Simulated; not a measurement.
Two structures of CH6BCl2N, closed shell, reached by relaxing down either side of one saddle point (PBE0-D4/def2-TZVP). Energies are electronic, without zero-point energy. Program: an electronic-structure code. Basis: def2-TZVPP and def2-QZVPP. Cores are frozen in the correlated methods. Extrapolation: Hartree–Fock as exp(−7.88 √X), correlation as X^−2.97. First:

B1  (0.811, 1.175, 0.299)
N2  (0.858, -0.069, -0.303)
C3  (-0.145, -0.708, -1.122)
Cl4  (-0.587, 2.237, 0.132)
Cl5  (2.184, 1.724, 1.264)
H6  (-1.821, -0.907, 2.092)
H7  (-1.747, -0.222, 1.804)
H8  (1.693, -0.614, -0.152)
H9  (-0.498, -1.634, -0.660)
H10  (-0.996, -0.040, -1.240)
H11  (0.249, -0.943, -2.114)
(Å)

Second:

```xyz
11
angstrom
B -0.0253 0.9890 0.8463
N 0.4056 -0.3967 0.1489
C -0.4249 -0.8089 -0.9963
Cl 0.3198 2.3038 -0.3910
Cl 1.0466 1.0925 2.3401
H 0.3916 -1.1055 0.8793
H -1.1899 0.9108 1.1228
H 1.3792 -0.2944 -0.1345
H -0.0695 -1.7518 -1.4113
H -1.4533 -0.9143 -0.6557
H -0.3799 -0.0245 -1.7487
```

Problem. Which bonds change from the first to the second?

Solution. CH₄BCl₂N ([CH3][NH][B]([Cl])[Cl]) + H₂ → BHCl₂ ([Cl][BH][Cl]) + CH₅N ([CH3][NH2]) (still joined by a long B–N bond); bonds formed: B1–H7, N2–H6; bonds broken: H6–H7; bonds weakened to dative contacts: B1–N2.

Problem. Give the saddle point's structure and its height above each. (Judge from chemistry; the value comes from the calculation.)

Solution. The calculation gives: 190.5 kJ/mol above the first and 214.9 kJ/mol above the second (CCSD(T) at an estimated basis limit (MP2 extrapolated from triple and quadruple zeta, plus CCSD(T) − MP2 in triple zeta)).
```
atom    x (Å)    y (Å)    z (Å)
  B1   0.1356   0.8917   0.7996
  N2   0.4003  -0.4419   0.0940
  C3  -0.2072  -0.7733  -1.1814
 Cl4  -0.6738   2.1921  -0.1409
 Cl5   1.4882   1.3685   1.8865
  H6  -0.4859  -0.3138   1.1862
  H7  -0.8610   0.4475   1.6823
  H8   1.3437  -0.7799   0.2145
  H9  -0.0847  -1.8382  -1.3862
 H10  -1.2759  -0.5555  -1.1479
 H11   0.2207  -0.1973  -2.0069
```

T1 diagnostic: at most 0.011.

Labels in which every atom is bracketed show which atoms are joined, not bond orders.

For scale, one of the runs: CCSD(T)/def2-TZVPP, 261 basis functions, launched by `dft run in.yaml --threads 8 --pin off --events-out ev --progress --plain --max-ram 19148MiB`. Hardware: 8 CPU threads of an Arm Neoverse V1, shared host. Wall time 93 s; peak host memory 6.2 GiB.
